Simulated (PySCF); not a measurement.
PySCF input (MN15/def2-TZVPD):

```python
from pyscf import gto, scf, dft

mol = gto.M(
    atom='''
    B     0.77817726   -0.09474492   -0.01515003
    N    -0.52344474    0.06373063    0.01019074
    H     1.93787378   -0.23594071   -0.03772771
    H    -0.97808876    0.97067254    0.12878220
    H    -1.18655813   -0.70712167   -0.08663953
    ''',
    basis='def2-tzvpd',
    charge=1,
    spin=0,
    verbose=4,
)

mf = dft.RKS(mol, xc='mn15').density_fit(auxbasis='def2-universal-jkfit')
mf.grids.level = 4
mf.conv_tol = 1e-9
mf.max_cycle = 100
mf.max_memory = 1500
mf.kernel()
if not mf.converged:
    mf = mf.newton()
    mf.kernel(mf.make_rdm1())
mf.analyze()
```

Output:

```
PySCF version 2.14.0

[INPUT] verbose = 4
[INPUT] num. atoms = 5
[INPUT] num. electrons = 14
[INPUT] charge = 1
[INPUT] spin (= nelec alpha-beta = 2S) = 0
[INPUT] symmetry False subgroup None
[INPUT] Mole.unit = angstrom
[INPUT] Symbol           X                Y                Z      unit          X                Y                Z       unit  Magmom
[INPUT]  1 B      0.778177260000  -0.094744920000  -0.015150030000 AA    1.470541897764  -0.179041950494  -0.028629407479 Bohr   0.0
[INPUT]  2 N     -0.523444740000   0.063730630000   0.010190740000 AA   -0.989167199944   0.120433436446   0.019257707607 Bohr   0.0
[INPUT]  3 H      1.937873780000  -0.235940710000  -0.037727710000 AA    3.662050708176  -0.445863323535  -0.071295039207 Bohr   0.0
[INPUT]  4 H     -0.978088760000   0.970672540000   0.128782200000 AA   -1.848319881915   1.834305257236   0.243363087719 Bohr   0.0
[INPUT]  5 H     -1.186558130000  -0.707121670000  -0.086639530000 AA   -2.242269896576  -1.336266293045  -0.163724983261 Bohr   0.0

nuclear repulsion = 28.3487339582875
number of shells = 41
number of NR pGTOs = 137
number of NR cGTOs = 101
basis = def2-tzvpd
ecp = {}

******** <class 'pyscf.df.df_jk.DFRKS'> ********
method = DFRKS
initial guess = minao
damping factor = 0
level_shift factor = 0
DIIS = <class 'pyscf.scf.diis.CDIIS'>
diis_start_cycle = 1
diis_space = 8
diis_damp = 0
SCF conv_tol = 1e-09
SCF conv_tol_grad = None
SCF max_cycles = 100
direct_scf = False
XC library pyscf.dft.libxc version 7.1.2
    S. Lehtola, C. Steigemann, M. J. T. Oliveira, and M. A. L. Marques,  SoftwareX 7, 1–5 (2018)
XC functionals = mn15
    H. S. Yu, X. He, S. L. Li, and D. G. Truhlar,  Chem. Sci. 7, 5032–5051 (2016)
    H. S. Yu, X. He, S. L. Li, and D. G. Truhlar,  Chem. Sci. 7, 5032–5051 (2016)
radial grids:
    Treutler-Ahlrichs [JCP 102, 346 (1995); DOI:10.1063/1.469408] (M4) radial grids

becke partition: Becke, JCP 88, 2547 (1988); DOI:10.1063/1.454033
pruning grids: <function nwchem_prune>
grids dens level: 4
symmetrized grids: False
atomic radii adjust function: <function treutler_atomic_radii_adjust>
small_rho_cutoff = 0
Set gradient conv threshold to 3.16228e-05
Initial guess from minao.
tot grids = 103104
******** <class 'pyscf.df.df.DF'> ********
auxbasis = def2-universal-jkfit
init E= -81.4184204170062
  HOMO = -0.369018435280005  LUMO = -0.072433772717627  gap/eV = 8.07048
cycle= 1 E= -81.0186782435716  delta_E=  0.4  |g|= 0.294  |ddm|=  1.7
  HOMO = -0.633753332936974  LUMO = -0.33510981242876  gap/eV = 8.12650
cycle= 2 E= -81.0210508260718  delta_E= -0.00237  |g|= 0.317  |ddm|= 0.533
  HOMO = -0.668756366959885  LUMO = -0.312676062909333  gap/eV = 9.68944
cycle= 3 E= -81.0417407638304  delta_E= -0.0207  |g|= 0.0564  |ddm|= 0.194
  HOMO = -0.653295720588149  LUMO = -0.301118534330842  gap/eV = 9.58323
cycle= 4 E= -81.0423566197721  delta_E= -0.000616  |g|= 0.00607  |ddm|= 0.11
  HOMO = -0.653974716251492  LUMO = -0.302285273997189  gap/eV = 9.56996
cycle= 5 E= -81.0423676852511  delta_E= -1.11e-05  |g|= 0.00235  |ddm|= 0.0185
  HOMO = -0.653517298649552  LUMO = -0.301644789822035  gap/eV = 9.57494
cycle= 6 E= -81.0423691234456  delta_E= -1.44e-06  |g|= 0.000325  |ddm|= 0.00446
  HOMO = -0.653564405142076  LUMO = -0.301661189433171  gap/eV = 9.57577
cycle= 7 E= -81.042369151926  delta_E= -2.85e-08  |g|= 4.28e-05  |ddm|= 0.000623
  HOMO = -0.653560564690489  LUMO = -0.301654424783363  gap/eV = 9.57585
cycle= 8 E= -81.0423691528911  delta_E= -9.65e-10  |g|= 7.99e-06  |ddm|= 9.48e-05
  HOMO = -0.653562926369688  LUMO = -0.301654220060888  gap/eV = 9.57592
Extra cycle  E= -81.0423691528963  delta_E= -5.24e-12  |g|= 8.41e-06  |ddm|= 1.94e-05
converged SCF energy = -81.0423691528963
**** SCF Summaries ****
Total Energy =                         -81.042369152896342
Nuclear Repulsion Energy =              28.348733958287479
One-electron Energy =                 -160.332672016562952
Two-electron Energy =                   50.941568905379128
Two-electron Coulomb Energy =           62.635790032404785
DFT Exchange-Correlation Energy =      -11.694221127025656
HOMO-LUMO gap [eV] =                     9.575923651167560
**** MO energy ****
MO #1   energy= -14.3946715741779  occ= 2
MO #2   energy= -7.05836032441652  occ= 2
MO #3   energy= -1.22013372887096  occ= 2
MO #4   energy= -0.864412158357434 occ= 2
MO #5   energy= -0.83854524204742  occ= 2
MO #6   energy= -0.761030049697336 occ= 2
MO #7   energy= -0.653562926369688 occ= 2
MO #8   energy= -0.301654220060888 occ= 0
MO #9   energy= -0.235360414295103 occ= 0
MO #10  energy= -0.162145022508453 occ= 0
MO #11  energy= -0.0936485298023504 occ= 0
MO #12  energy= -0.0826496509686978 occ= 0
MO #13  energy= -0.0692553969075559 occ= 0
MO #14  energy= -0.0269944961533036 occ= 0
MO #15  energy= -0.0236335563454459 occ= 0
MO #16  energy= -0.0100457751467592 occ= 0
MO #17  energy= 0.00909790723002857 occ= 0
MO #18  energy= 0.0250240916551884 occ= 0
MO #19  energy= 0.027130673315131  occ= 0
MO #20  energy= 0.0280321605760173 occ= 0
MO #21  energy= 0.0530770664106516 occ= 0
MO #22  energy= 0.0663379657193453 occ= 0
MO #23  energy= 0.0917647163504327 occ= 0
MO #24  energy= 0.10872474852018   occ= 0
MO #25  energy= 0.114168641223541  occ= 0
MO #26  energy= 0.146873304012889  occ= 0
MO #27  energy= 0.153188288953855  occ= 0
MO #28  energy= 0.198129505113557  occ= 0
MO #29  energy= 0.207822246115979  occ= 0
MO #30  energy= 0.209238635295307  occ= 0
MO #31  energy= 0.212943763433737  occ= 0
MO #32  energy= 0.235796678614943  occ= 0
MO #33  energy= 0.23838157046509   occ= 0
MO #34  energy= 0.27438131136128   occ= 0
MO #35  energy= 0.289080291068592  occ= 0
MO #36  energy= 0.324357877421359  occ= 0
MO #37  energy= 0.330163696923616  occ= 0
MO #38  energy= 0.367129785596982  occ= 0
MO #39  energy= 0.383088431953094  occ= 0
MO #40  energy= 0.416373724563105  occ= 0
MO #41  energy= 0.427228866757617  occ= 0
MO #42  energy= 0.449120584995994  occ= 0
MO #43  energy= 0.478998186815431  occ= 0
MO #44  energy= 0.533829701957734  occ= 0
MO #45  energy= 0.559758370624685  occ= 0
MO #46  energy= 0.607745447759013  occ= 0
MO #47  energy= 0.633304659433072  occ= 0
MO #48  energy= 0.708939441825837  occ= 0
MO #49  energy= 0.729629929220494  occ= 0
MO #50  energy= 0.833055204694544  occ= 0
MO #51  energy= 0.901692559627728  occ= 0
MO #52  energy= 0.964508685181499  occ= 0
MO #53  energy= 0.996433865537636  occ= 0
MO #54  energy= 1.04362850366288   occ= 0
MO #55  energy= 1.09911306366393   occ= 0
MO #56  energy= 1.1454644612662    occ= 0
MO #57  energy= 1.15043681782666   occ= 0
MO #58  energy= 1.19178045280416   occ= 0
MO #59  energy= 1.42049003399137   occ= 0
MO #60  energy= 1.42646333897435   occ= 0
MO #61  energy= 1.44177971970451   occ= 0
MO #62  energy= 1.45935693613795   occ= 0
MO #63  energy= 1.56126205473614   occ= 0
MO #64  energy= 1.56210349385778   occ= 0
MO #65  energy= 1.61201151761118   occ= 0
MO #66  energy= 1.63500217273378   occ= 0
MO #67  energy= 1.64390359910074   occ= 0
MO #68  energy= 1.65173579050245   occ= 0
MO #69  energy= 1.66984784519044   occ= 0
MO #70  energy= 1.78026803229948   occ= 0
MO #71  energy= 1.80901731998281   occ= 0
MO #72  energy= 1.93830708406924   occ= 0
MO #73  energy= 1.95087403810153   occ= 0
MO #74  energy= 2.06274934223698   occ= 0
MO #75  energy= 2.12900983846036   occ= 0
MO #76  energy= 2.22214864185892   occ= 0
MO #77  energy= 2.26749214700879   occ= 0
MO #78  energy= 2.37262211043236   occ= 0
MO #79  energy= 2.4229978152797    occ= 0
MO #80  energy= 2.48323874945067   occ= 0
MO #81  energy= 2.57887868712392   occ= 0
MO #82  energy= 2.71513772665239   occ= 0
MO #83  energy= 2.85996066243862   occ= 0
MO #84  energy= 3.01170612550811   occ= 0
MO #85  energy= 3.17914099445708   occ= 0
MO #86  energy= 3.22647235414157   occ= 0
MO #87  energy= 3.5281503710088    occ= 0
MO #88  energy= 3.85058472502826   occ= 0
MO #89  energy= 4.01801288135434   occ= 0
MO #90  energy= 4.32211353046234   occ= 0
MO #91  energy= 4.32924757542675   occ= 0
MO #92  energy= 4.3878124589418    occ= 0
MO #93  energy= 4.41507252101182   occ= 0
MO #94  energy= 4.54057264812058   occ= 0
MO #95  energy= 4.56188199215831   occ= 0
MO #96  energy= 4.59925253397325   occ= 0
MO #97  energy= 4.87224368761936   occ= 0
MO #98  energy= 4.90021606687498   occ= 0
MO #99  energy= 5.36805316079067   occ= 0
MO #100 energy= 13.9887675032209   occ= 0
MO #101 energy= 30.719465127933    occ= 0
 ** Mulliken pop on meta-lowdin orthogonal AOs  **
 ** Mulliken pop  **
pop of  0 B 1s            1.99957
pop of  0 B 2s            0.89985
pop of  0 B 3s            0.00809
pop of  0 B 4s            0.00078
pop of  0 B 5s            0.00109
pop of  0 B 6s            0.00009
pop of  0 B 2px           0.93035
pop of  0 B 2py           0.12248
pop of  0 B 2pz           0.46047
pop of  0 B 3px           0.01665
pop of  0 B 3py           0.00468
pop of  0 B 3pz           0.00412
pop of  0 B 4px           0.00220
pop of  0 B 4py           0.00003
pop of  0 B 4pz           0.00002
pop of  0 B 3dxy          0.00016
pop of  0 B 3dyz          0.00005
pop of  0 B 3dz^2         0.00070
pop of  0 B 3dxz          0.00346
pop of  0 B 3dx2-y2       0.00094
pop of  0 B 4dxy          0.00034
pop of  0 B 4dyz          0.00000
pop of  0 B 4dz^2         0.00017
pop of  0 B 4dxz          0.00004
pop of  0 B 4dx2-y2       0.00038
pop of  0 B 5dxy          0.00062
pop of  0 B 5dyz          0.00000
pop of  0 B 5dz^2         0.00039
pop of  0 B 5dxz          0.00003
pop of  0 B 5dx2-y2       0.00063
pop of  0 B 4f-3          0.00030
pop of  0 B 4f-2          0.00000
pop of  0 B 4f-1          0.00003
pop of  0 B 4f+0          0.00007
pop of  0 B 4f+1          0.00162
pop of  0 B 4f+2          0.00003
pop of  0 B 4f+3          0.00197
pop of  1 N 1s            1.99978
pop of  1 N 2s            1.19364
pop of  1 N 3s            0.00243
pop of  1 N 4s            0.00151
pop of  1 N 5s            0.00066
pop of  1 N 6s            0.00036
pop of  1 N 2px           1.33715
pop of  1 N 2py           1.29143
pop of  1 N 2pz           1.51654
pop of  1 N 3px           0.00227
pop of  1 N 3py           0.00162
pop of  1 N 3pz           0.00080
pop of  1 N 4px           0.00035
pop of  1 N 4py           0.00122
pop of  1 N 4pz           0.00020
pop of  1 N 3dxy          0.00042
pop of  1 N 3dyz          0.00015
pop of  1 N 3dz^2         0.00344
pop of  1 N 3dxz          0.00041
pop of  1 N 3dx2-y2       0.00205
pop of  1 N 4dxy          0.00028
pop of  1 N 4dyz          0.00001
pop of  1 N 4dz^2         0.00044
pop of  1 N 4dxz          0.00018
pop of  1 N 4dx2-y2       0.00021
pop of  1 N 5dxy          0.00027
pop of  1 N 5dyz          0.00004
pop of  1 N 5dz^2         0.00035
pop of  1 N 5dxz          0.00106
pop of  1 N 5dx2-y2       0.00011
pop of  1 N 4f-3          0.00028
pop of  1 N 4f-2          0.00005
pop of  1 N 4f-1          0.00059
pop of  1 N 4f+0          0.00059
pop of  1 N 4f+1          0.00062
pop of  1 N 4f+2          0.00008
pop of  1 N 4f+3          0.00103
pop of  2 H 1s            0.83950
pop of  2 H 2s            0.01191
pop of  2 H 3s            0.00436
pop of  2 H 2px           0.00298
pop of  2 H 2py           0.00018
pop of  2 H 2pz           0.00054
pop of  2 H 3px           0.00051
pop of  2 H 3py           0.00038
pop of  2 H 3pz           0.00075
pop of  3 H 1s            0.64180
pop of  3 H 2s            0.00630
pop of  3 H 3s            0.00524
pop of  3 H 2px           0.00065
pop of  3 H 2py           0.00089
pop of  3 H 2pz           0.00049
pop of  3 H 3px           0.00080
pop of  3 H 3py           0.00065
pop of  3 H 3pz           0.00011
pop of  4 H 1s            0.64180
pop of  4 H 2s            0.00630
pop of  4 H 3s            0.00524
pop of  4 H 2px           0.00088
pop of  4 H 2py           0.00066
pop of  4 H 2pz           0.00048
pop of  4 H 3px           0.00066
pop of  4 H 3py           0.00079
pop of  4 H 3pz           0.00011
 ** Mulliken atomic charges  **
charge of    0B =      0.53756
charge of    1N =     -0.36260
charge of    2H =      0.13888
charge of    3H =      0.34308
charge of    4H =      0.34308

WARN: System has nonzero charge 1; the dipole moment is origin-dependent.
Location of origin: [0. 0. 0.]

Dipole moment(X, Y, Z, Debye):  0.49029, -0.05969, -0.00955
```
